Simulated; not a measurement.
The numbers below are computed, except where a source is named.
Species: V. Configuration: [Ar] 3d3 4s2. Code: a radial shooting solver on a logarithmic mesh with Libxc functionals. Model: Dirac Kohn-Sham, LDA (Slater exchange, Perdew-Wang correlation), spin-unpolarised, spherical densities, finite nucleus; open shells fill j = l - 1/2 first; Fermi nuclear charge, rms radius 3.6002 fm.

Radial electron density D(r) = 4 pi r^2 rho(r):

| r (bohr) | D(r) (e/bohr) |
|---|---|
| 0.009632 | 6.418 |
| 0.01104 | 7.869 |
| 0.01264 | 9.558 |
| 0.01448 | 11.49 |
| 0.01659 | 13.64 |
| 0.01901 | 15.97 |
| 0.02178 | 18.42 |
| 0.02496 | 20.85 |
| 0.02859 | 23.14 |
| 0.03276 | 25.11 |
| 0.03753 | 26.57 |
| 0.04299 | 27.35 |
| 0.04926 | 27.36 |
| 0.05643 | 26.59 |
| 0.06466 | 25.18 |
| 0.07408 | 23.46 |
| 0.08487 | 21.87 |
| 0.09723 | 20.90 |
| 0.1114 | 20.96 |
| 0.1276 | 22.21 |
| 0.1462 | 24.43 |
| 0.1662 | 26.86 |
| 0.1904 | 28.96 |
| 0.2181 | 29.67 |
| 0.2499 | 28.35 |
| 0.2863 | 24.99 |
| 0.328 | 20.24 |
| 0.3758 | 15.29 |
| 0.4306 | 11.40 |
| 0.4933 | 9.388 |
| 0.5651 | 9.267 |
| 0.6475 | 10.30 |
| 0.7418 | 11.40 |
| 0.8499 | 11.63 |
| 0.9737 | 10.67 |
| 1.116 | 8.779 |
| 1.278 | 6.528 |
| 1.464 | 4.486 |
| 1.678 | 2.972 |
| 1.922 | 2.024 |
| 2.202 | 1.500 |
| 2.523 | 1.207 |
| 2.867 | 1.008 |
| 3.285 | 0.8036 |
| 3.763 | 0.5930 |
| 4.312 | 0.3941 |
| 4.94 | 0.2315 |
| 5.659 | 0.1181 |
| 6.484 | 0.05143 |
| 7.428 | 0.01878 |
| 8.511 | 0.005644 |
| 9.751 | 0.001367 |
| 11.17 | 0.0002610 |

D(r) has 3 maxima, at r = 0.0462, 0.215, 0.817 bohr, and minima at 0.104, 0.530 bohr, inside which lie 2.14, 10.48 electrons.

The run behind this took 0.1 s (wall time) on one thread (processor not recorded).
